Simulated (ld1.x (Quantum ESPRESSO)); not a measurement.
# Pseudopotential generation for arsenic (As): TM, PBE, scalar-relativistic.

The input file (ld1.x (Quantum ESPRESSO) 7.5):

```
&input
   title='As', zed=33., rel=1, dft='PBE', iswitch=3,
   config='[Ar] 3d10 4s2 4p3',
   nld=3, rlderiv=1.55, eminld=-12.0, emaxld=5.0, deld=0.04
 /
 &inputp
   pseudotype=2, tm=.true., lloc=-2, rcloc=0.70,
   nlcc=.true., rcore=0.40,
   file_pseudopw='As.UPF', file_wfcaegen='ae.wfc', file_wfcncgen='nc.wfc', file_beta='beta', file_chi='chi'
 /
3
4S  1  0   2.00   0.00  1.40  1.40  0.0
3P  2  1   6.00   0.00  1.00  1.00  0.0
3D  3  2  10.00   0.00  0.60  0.60  0.0
 &test
   configts(1)='3p6 3d10 4s2 4p3'
 /
```

Command:

```bash
ld1.x < As.in > As.out
```

Output (shortened: banner, matrices, multipoles, cross overlaps and the repeated all-electron block are left out):

```
[... start of the log left out ...]
     s(4S/4S) =  1.000000  <r> =   1.9394  <r2> =    4.3371  r(max) =   1.6136
     s(4P/4P) =  1.000000  <r> =   2.5548  <r2> =    7.7624  r(max) =   1.9957

     ------------------------ End of All-electron run ------------------------

     --------------------- Generating NC pseudopotential ---------------------

      Generating local potential from pseudized AE potential:
      Matching radius rcloc =   0.7000
      Enforcing V''(0)=0 (lloc=-2)

      Local pseudo, rcloc= 0.707 Estimated cut-off energy=    62.26 Ry

      Computing core charge for nlcc:

       r > 0.40 : true rho core
       r < 0.40 : rho core = a sin(br)/r    a=  19.11  b=   5.76

      Integrated core pseudo-charge :   6.13

      Wfc   4S  rcut= 1.389  Using Troullier-Martins method

      Wfc   3P  rcut= 1.003  Using Troullier-Martins method

      Wfc   3D  rcut= 0.594  Using Troullier-Martins method

     ------------------- End of pseudopotential generation -------------------

     Computing logarithmic derivative in   1.54460

 %%%%%%%%%%%%%%%%%%%%%%%%%%%%%%%%%%%%%%%%%%%%%%%%%%%%%%%%%%%%%%%%%%%%%%%%%%%%%%
     Error in routine run_pseudo (1):
     Errors in PS-KS equation
 %%%%%%%%%%%%%%%%%%%%%%%%%%%%%%%%%%%%%%%%%%%%%%%%%%%%%%%%%%%%%%%%%%%%%%%%%%%%%%

     stopping ...
```

The run stopped because the pseudo-atom solver did not find the valence states with the expected number of nodes, which is the usual sign of a ghost state.

The run took about 0.34 s on one core of a shared server CPU.
